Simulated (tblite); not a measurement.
Computed with GFN2-xTB (tblite): harmonic, unscaled wavenumbers at the GFN2-xTB geometry, gas phase. This tight-binding method is rough: wavenumbers can miss measured ones by several per cent, in bad cases by 10 to 20. Modes of hydrogen on phosphorus can be 10 to 20 % off. One conformer each. Thermal functions are those of the rigid rotor and harmonic oscillator, without mixing of conformers.

Problem. Order these by their heat capacity Cp at 298.15 K, highest first (cal/(mol K)).
A. `CCCNN=C1CCCC1`
B. `PC1=CC=CC=C1`
C. `C=CCNN(CC)C1CC1`
D. `CC(C)(C)[N+](=O)[O-]`
E. `C=CCN(C=C)NCCC`
F. `CCN(C)N=C1CCCC1`
G. `CC[C@@H]1[C@@H]([S-])[C@@H]1C1CC1`

Solution. E (47.3), C (45.6), F (43.7), A (43.1), G (38.9), D (31.1), B (27.3).

```
                           SMILES  atoms  mass (u)  symmetry number  modes under 300 cm⁻¹  ZPE (kcal/mol)  S translation (cal/(mol K))  S rotation  S vibration      S    Cp
                   C=CCN(C=C)NCCC     26    140.13                1                    11           142.1                         40.7        30.5         43.6  114.8  47.3
                  C=CCNN(CC)C1CC1     26    140.13                1                    10           142.6                         40.7        30.3         38.8  109.9  45.6
                  CCN(C)N=C1CCCC1     26    140.13                1                     9           144.8                         40.7        29.9         33.0  103.7  43.7
                    CCCNN=C1CCCC1     26    140.13                1                     9           145.1                         40.7        30.2         34.5  105.4  43.1
CC[C@@H]1[C@@H]([S-])[C@@H]1C1CC1     22    141.07                1                     7           117.3                         40.8        30.2         30.4  101.4  38.9
             CC(C)(C)[N+](=O)[O-]     16    103.06                1                     6            83.2                         39.8        27.2         20.7   87.7  31.1
                        Pc1ccccc1     14    110.03                1                     3            65.8                         40.0        27.8         14.5   82.4  27.3
```

Entropies and Cp are for 298.15 K and 1 bar.

Cost: of two of the runs behind this (GFN2-xTB harmonic vibrations; inputs of 22 to 26 atoms), the shorter took 1.2 s of wall time and the longer 1.3 s, on one thread of Arm Neoverse V1 or Intel Xeon Platinum 8375C. The hosts were shared with other jobs.
